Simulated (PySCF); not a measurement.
## Tb(Cp)(OCH3)2 at several levels of theory

Computed with PySCF 2.14.0 (density fitting, no spin-orbit coupling) at the geometry relaxed with PBE0:

```xyz
21
Tb(Cp)(OCH3)2 (singlet in the valence; each metal's 4f electrons, 8 of them, lie in its core potential, out of spins and levels)
Tb    0.0000   -0.0231   -0.3935
C     0.0000    1.2015    2.0137
C    -1.1487    0.3689    2.0348
C    -0.7112   -0.9747    2.0384
C     0.7112   -0.9747    2.0384
C     1.1487    0.3689    2.0348
H     0.0000    2.2929    2.0442
H    -2.1860    0.7052    2.0471
H    -1.3543   -1.8556    2.0765
H     1.3543   -1.8556    2.0765
H     2.1860    0.7052    2.0471
O     1.7268   -0.0106   -1.5134
C     2.9023    0.0045   -2.2339
H     2.9741    0.8956   -2.8880
H     3.7936    0.0130   -1.5758
H     2.9943   -0.8820   -2.8919
O    -1.7268   -0.0106   -1.5134
C    -2.9023    0.0045   -2.2339
H    -2.9943   -0.8820   -2.8919
H    -3.7936    0.0130   -1.5758
H    -2.9741    0.8956   -2.8880
```

| level | basis | state | HOMO (eV) | gap (eV) | charge on Tb1 (e) | population of f-type functions on Tb1 (polarisation alone where 4f lies in the core) | dipole about the centre of mass (D) | largest force component (eV/Å) |
| --- | --- | --- | --- | --- | --- | --- | --- | --- |
| PBE0 | Tb lcecp-1-SVP with ECP54, C def2-SVP, H def2-SVP, O def2-SVP | singlet | -6.58 | 5.27 | 1.12 | 0.07 | 0.30 | 0.01 |
| PBE0 | Tb lcecp-1-TZVP with ECP54, C def2-TZVP, H def2-TZVP, O def2-TZVP | singlet | -6.59 | 5.25 | 1.50 | 0.09 | 0.08 | 0.40 |

In the lcecp rows the 4f levels are missing from HOMO and gap, and the state counts the valence alone.

Charges are Mulliken's, which hang on the basis. The relaxation used the grid (50, 194), these runs (75, 302) or, all-electron (x2c bases, spin-free X2C Hamiltonian), (99, 590).

Problem. A further run in the first row's basis gives HOMO (eV) -6.30, gap (eV) 4.69, charge on Tb1 (e) 1.01, population of f-type functions on Tb1 (polarisation alone where 4f lies in the core) 0.07, dipole about the centre of mass (D) 0.31, largest force component (eV/Å) 0.25. Which level was it?
A. B3LYP
B. CAM-B3LYP

Solution. A. The others give HOMO -7.77 eV (CAM-B3LYP).

In the first row's basis the gap widens with exact exchange: 4.7 to 5.3 eV for B3LYP, PBE0 (a fixed share); 7.2 eV for CAM-B3LYP (rising or full at long range).

A frequency check found unstable modes (2, the lowest at -24 cm⁻¹), so the relaxed geometry is a saddle point, or these are noise. An lcecp potential fixes the number of 4f electrons, so in runs with it no electron can move into or out of that shell.

Timing: 4 timed runs behind this (inputs of 21 atoms) took 12 to 44 s of wall time each, on 4 threads of AMD EPYC 9R45 (Zen 5). The hosts were shared with other jobs.
